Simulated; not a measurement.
One start relaxed at several levels (unnamed code in def2-TZVP with def2 ECPs; the program runs unrestricted): [Ru(O)4]+, multiplicity 2.

```xyz
5

Ru    -0.0091     0.0100    -0.0032
O      1.1333     0.6194    -0.9281
O      0.6929    -0.8222     1.1757
O     -0.9394    -0.9808    -0.8655
O     -0.8777     1.1736     0.6211
```
Charge +1, spin multiplicity 2.

The start has about Cs symmetry, which a relaxation tends to keep; saddle points are then followed down their imaginary modes, and whether a run stops on one can hang on numerical noise. Bonds are judged by distance (1.2 times the sum of covalent radii, 1.32 for bridging hydrogen, 1.5 where pieces are held stiffly; atoms across a flat four-ring of two O, N, S or halogen bridges, and doubly bridged s-block atoms, are not joined).

The multiplicity alone is fixed; the levels may sit in different spatial states.

| level | first stationary point | lowering from it (kcal/mol) | final structure | point group | O–Ru bonds (Å) | lowest mode (cm⁻¹) | rough cost (core-s, shared machine) |
|---|---|---|---|---|---|---|---|
| PBE | minimum | 0.0 | same bonds, tetrahedral | C2v | 1.674 to 1.739 | 230 | 200 |
| r2SCAN | first-order saddle, 139i cm⁻¹ | 0.0 | same bonds, tetrahedral | Cs | 1.655 to 1.766 | 162 | 700 |
| B3LYP (VWN5) | minimum | 0.0 | same bonds, tetrahedral | C2v | 1.652 to 1.745 | 253 | 300 |
| PBE0 | minimum | 0.0 | same bonds, tetrahedral | C2v | … | … | 300 |

Q: Estimate the withheld PBE0 entries.

A: 
- PBE0, O–Ru bonds (Å): 1.636 to 1.732
- PBE0, lowest mode (cm⁻¹): 259

No other multiplicity that converged ends lower. Spin–orbit coupling is left out, which matters for heavy atoms.
PBE: At the end point <S²> = 0.80.
r2SCAN: At the first point: <S²> is 0.91 against 0.75 for a pure state.
r2SCAN: At the end point: <S²> is 0.89 against 0.75 for a pure state.
B3LYP (VWN5): <S²> is 0.97 against 0.75 for a pure state.
PBE0: <S²> is 1.01 against 0.75 for a pure state.
